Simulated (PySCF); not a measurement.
Compound: C₅H₇F₂N.
Numbering: `[F:1][CH2:2][C:3]1=[C:4]([F:5])[CH2:6][NH:7][CH2:8]1`

Geometry (GFN2-xTB, Å), atoms numbered from 1 in this order:
```xyz
15
C5H7F2N angstrom
F     -2.660   -0.085    0.923
C     -2.016    0.444   -0.174
C     -0.553    0.175   -0.103
C      0.459    1.025   -0.211
F      0.383    2.345   -0.426
C      1.791    0.333   -0.115
N      1.451   -1.005    0.369
C      0.025   -1.208    0.093
H     -2.223    1.518   -0.183
H     -2.463   -0.037   -1.053
H      2.248    0.254   -1.110
H      2.492    0.850    0.541
H      1.611   -1.055    1.369
H     -0.078   -1.788   -0.835
H     -0.471   -1.758    0.893
```

Definitions: NICS(0) = −σiso at the ring centroid; NICS(1) = −σiso and NICS(1)zz = −σzz at ±1 Å along the ring normal z. Level: GIAO PBE0/pcSseg-1 (PySCF, non-relativistic, gas phase) on the GFN2-xTB geometry, one conformer.

Ring bond lengths (Å), with Mayer bond orders in brackets: C3–C4 1.326 (1.75), C4–C6 1.504 (1.03), C6–N7 1.463 (1.00), N7–C8 1.467 (0.98), C8–C3 1.512 (0.99).

What do the NICS probes read (ppm)?

```csv
ring,type,NICS(0),"NICS(1), two faces","NICS(1)zz, two faces",rms pucker (Å),"centre to ring atoms, mean (Å)"
C3–C4–C6–N7–C8,"5-membered ring with N; formal bonds 1 double, 4 single",-4.7,-2.8 / -2.0,-2.1 / -2.2,0.09,1.23
```

What do they say, and how far can they be read as aromaticity?

- C3–C4–C6–N7–C8: mean NICS(1)zz -2.1 ppm, near zero. C6, C8 have four or more neighbours, and the NICS criterion for π rings isn't applied.

At the second NICS(1) probe listed for ring C3–C4–C6–N7–C8, 1 Å off the ring, what do the in-plane components average?

The isotropic value is a third of the trace: (3 × -2.0 − (-2.2))/2 = -1.9 ppm.

Give the inner angles of the rings and the Hirshfeld charges of the ring atoms.

- C3–C4–C6–N7–C8: C3 107.8° (-0.046 e), C4 112.1° (+0.080 e), C6 103.7° (-0.033 e), N7 106.9° (-0.173 e), C8 105.6° (-0.028 e); sum 536.0° against 540° for a flat convex ring.

What are the shieldings of the ring atoms and their hydrogens in the same run (means over atoms taken as equivalent)?

| atoms | environment | σ isotropic (ppm) |
| --- | --- | --- |
| C3 | fully substituted alkene carbon | 65.6 |
| C4 | vinylic C–F carbon | 16.2 |
| C6 | sp3 carbon bound to nitrogen | 131.6 |
| N7 | secondary amine nitrogen | 229.6 |
| C8 | sp3 carbon bound to nitrogen | 131.8 |
| H11 (×2) | methylene hydrogen | 27.87 |
| H13 | N–H hydrogen | 30.62 |
| H14 (×2) | methylene hydrogen | 27.67 |

The PBE0/pcSseg-1 NMR shielding run behind this (15 atoms in its input) needed 21 s (wall time) on one thread of Arm Neoverse V1, with a peak memory of 0.76 GiB. The host was shared, so the time is rough.
